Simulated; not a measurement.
Br2+, configuration [Ar] 3d10 4s2 4p3. Method: non-relativistic Kohn-Sham, PBE, spin-polarised, spherical densities, point nucleus; open shells are filled with parallel spins first; computed with a radial shooting solver on a logarithmic mesh with Libxc functionals.

Radial electron density D(r) = 4 pi r^2 rho(r):

```
   r/bohr * D(r) (the largest magnitude, 51, reaches the edge; | marks zero)
 0.002781 |  *
 0.003186 |  *
 0.003621 |   *
 0.004148 |    *
 0.004753 |     *
 0.005402 |       *
 0.006189 |         *
 0.007034 |           *
 0.008059 |              *
 0.009233 |                 *
  0.01049 |                    *
  0.01202 |                        *
  0.01377 |                            *
  0.01565 |                                *
  0.01793 |                                    *
  0.02038 |                                       *
  0.02335 |                                          *
  0.02676 |                                            *
  0.03041 |                                             *
  0.03484 |                                             *
   0.0396 |                                           *
  0.04537 |                                         *
  0.05197 |                                       *
  0.05907 |                                     *
  0.06768 |                                     *
  0.07754 |                                       *
  0.08812 |                                           *
    0.101 |                                               *
   0.1147 |                                                    *
   0.1315 |                                                      *
   0.1506 |                                                     *
   0.1712 |                                                 *
   0.1961 |                                           *
   0.2247 |                                    *
   0.2554 |                               *
   0.2926 |                             *
   0.3325 |                               *
    0.381 |                                  *
   0.4365 |                                     *
   0.4961 |                                    *
   0.5684 |                                *
    0.646 |                         *
   0.7401 |                  *
   0.8479 |            *
   0.9637 |        *
    1.104 |     *
    1.265 |    *
    1.438 |    *
    1.647 |   *
    1.872 |  *
    2.145 | *
    2.457 |*
    2.793 |*
    3.199 *
    3.666 *
    4.166 *
    4.773 *
    5.425 *
    6.215 *
```

D(r) has 3 maxima, at r = 0.0311, 0.137, 0.454 bohr, and minima at 0.0635, 0.288 bohr, inside which lie 2.07, 11.04 electrons.

The calculation behind this took 0.26 s (wall time) on one thread (processor not recorded).
